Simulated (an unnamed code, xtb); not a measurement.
# C4H9Al: where a starting geometry ends

The starting geometry of this gas-phase triplet was built from a drawn formula by distance geometry and a force field; its bonds are those of `[CH][C@H]([AlH2])CC`.

```yaml
atoms:
  - { symbol: C, position_ang: [-2.0090, 0.9122, -0.9940] }
  - { symbol: C, position_ang: [-0.5678, 1.0809, -0.5095] }
  - { symbol: C, position_ang: [0.3092, -0.1648, -0.8577] }
  - { symbol: C, position_ang: [-0.0700, -1.3160, 0.0555] }
  - { symbol: Al, position_ang: [0.1087, 2.6702, -1.4488] }
  - { symbol: H, position_ang: [-2.5494, 0.1442, -0.3738] }
  - { symbol: H, position_ang: [-0.5344, 1.3504, 0.5730] }
  - { symbol: H, position_ang: [0.6500, 3.9684, -0.6341] }
  - { symbol: H, position_ang: [0.2288, 2.7475, -3.0340] }
  - { symbol: H, position_ang: [1.3838, 0.1069, -0.6256] }
  - { symbol: H, position_ang: [0.2174, -0.4176, -1.9317] }
  - { symbol: H, position_ang: [-1.0536, -1.7055, -0.2389] }
  - { symbol: H, position_ang: [-0.0007, -1.0849, 1.1007] }
  - { symbol: H, position_ang: [0.6993, -2.1981, -0.1569] }
```

Question: Predict what it relaxes into with r2SCAN-D4/def2-SVP.

Answer: A new bond forms, giving a structure given below by its coordinates. Distances that change by over a tenth: C2–Al5 (1.97 → 2.36 Å). Contacts that close: C1–Al5 (2.79 → 1.96 Å).

The energy falls by 1.39 eV over 20 steps:

```csv
step,E − E(last) (eV)
1,1.389
3,0.752
5,0.561
7,0.224
9,0.059
12,0.009
14,0.002
16,0.001
18,0.000
20,0.000
```

Final geometry (Å):

```xyz
14

C    -1.5385    1.3743   -0.8150
C    -0.3234    0.9356   -0.2008
C     0.4687   -0.2577   -0.6762
C    -0.0363   -1.5560   -0.0283
Al   -0.4738    2.7771   -1.6730
H    -2.5623    0.9995   -0.6809
H    -0.0630    1.3188    0.8040
H    -0.3373    4.1877   -0.9538
H     0.2467    2.4463   -3.0510
H     1.5378   -0.1201   -0.4368
H     0.3897   -0.3424   -1.7737
H    -1.0929   -1.7367   -0.2812
H     0.0456   -1.5128    1.0695
H     0.5514   -2.4194   -0.3785
```

From the same start GFN2-xTB reaches the same bonding as this run.

The end wasn't checked by frequencies. Open shells are spin-unrestricted. The triplet needn't be the ground state. Run with the unnamed code, 2.4 min on 2 threads of Intel(R) Xeon(R) Platinum 8488C (Sapphire Rapids), on a shared host.
